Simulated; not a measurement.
Values are calculated unless marked as measured or tabulated.
Species: Og0.5+. Configuration: [Rn] 5f14 6d10 7s2 7p(up 3, down 2.5) (fractional occupations, a model configuration). Level of theory: scalar-relativistic Kohn-Sham, PBE, spin-polarised, spherical densities, point nucleus (a radial shooting solver on a logarithmic mesh with Libxc functionals).

Normalised radial functions P(r) = r R(r), r in bohr:

r,6d down,7s down,7p down
0.001286,0.0001,0.0938,0.0043
0.001497,0.0001,0.0969,0.0054
0.001757,0.0002,0.0994,0.0068
0.002062,0.0003,0.1008,0.0086
0.0024,0.0005,0.1008,0.0107
0.002817,0.0007,0.0989,0.0134
0.003279,0.0010,0.0950,0.0165
0.003848,0.0015,0.0883,0.0205
0.004516,0.0022,0.0782,0.0254
0.005257,0.0032,0.0653,0.0309
0.006169,0.0048,0.0477,0.0378
0.007239,0.0071,0.0261,0.0456
0.008428,0.0103,0.0019,0.0540
0.00989,0.0150,-0.0267,0.0635
0.01161,0.0218,-0.0571,0.0732
0.01351,0.0308,-0.0856,0.0821
0.01586,0.0437,-0.1120,0.0897
0.01861,0.0612,-0.1308,0.0942
0.02166,0.0829,-0.1372,0.0938
0.02542,0.1117,-0.1276,0.0863
0.02983,0.1466,-0.0976,0.0696
0.03473,0.1842,-0.0499,0.0441
0.04075,0.2254,0.0168,0.0076
0.04782,0.2623,0.0905,-0.0358
0.05568,0.2854,0.1519,-0.0776
0.06534,0.2857,0.1878,-0.1125
0.07606,0.2523,0.1772,-0.1265
0.08926,0.1730,0.1097,-0.1108
0.1047,0.0481,-0.0069,-0.0598
0.1219,-0.0997,-0.1337,0.0147
0.1431,-0.2550,-0.2341,0.1001
0.1679,-0.3638,-0.2483,0.1606
0.1955,-0.3794,-0.1562,0.1656
0.2294,-0.2737,0.0306,0.1002
0.2692,-0.0515,0.2329,-0.0230
0.3134,0.2140,0.3428,-0.1500
0.3678,0.4561,0.2938,-0.2314
0.4316,0.5575,0.0730,-0.2087
0.5025,0.4644,-0.2121,-0.0838
0.5897,0.1754,-0.4483,0.1099
0.692,-0.2292,-0.4912,0.2844
0.8056,-0.6122,-0.3127,0.3575
0.9453,-0.9091,0.0468,0.2956
1.109,-1.0357,0.4525,0.1031
1.291,-0.9973,0.7557,-0.1483
1.516,-0.8361,0.9076,-0.4117
1.764,-0.6301,0.8853,-0.6026
2.07,-0.4169,0.7351,-0.7066
2.43,-0.2449,0.5283,-0.7076
2.829,-0.1315,0.3390,-0.6316
3.319,-0.0597,0.1845,-0.5026
3.895,-0.0232,0.0859,-0.3587
4.535,-0.0080,0.0354,-0.2353
5.322,-0.0022,0.0116,-0.1348
6.245,-0.0005,0.0030,-0.0674
7.27,-0.0001,0.0007,-0.0301
8.532,0.0000,0.0001,-0.0108

6d down: eigenvalue -40.087 eV, 3 radial nodes at r = 0.110, 0.278, 0.634 bohr, <r> = 1.30 bohr, 90 % of the charge inside 1.89 bohr. 7s down: eigenvalue -32.617 eV, 6 radial nodes at r = 0.00852, 0.0392, 0.104, 0.224, 0.449, 0.928 bohr, <r> = 1.76 bohr, 90 % of the charge inside 2.51 bohr. 7p down: eigenvalue -10.634 eV, 5 radial nodes at r = 0.0420, 0.119, 0.262, 0.540, 1.18 bohr, <r> = 2.63 bohr, 90 % of the charge inside 3.85 bohr.

The run behind this took 0.54 s (wall time) on one thread (processor not recorded).
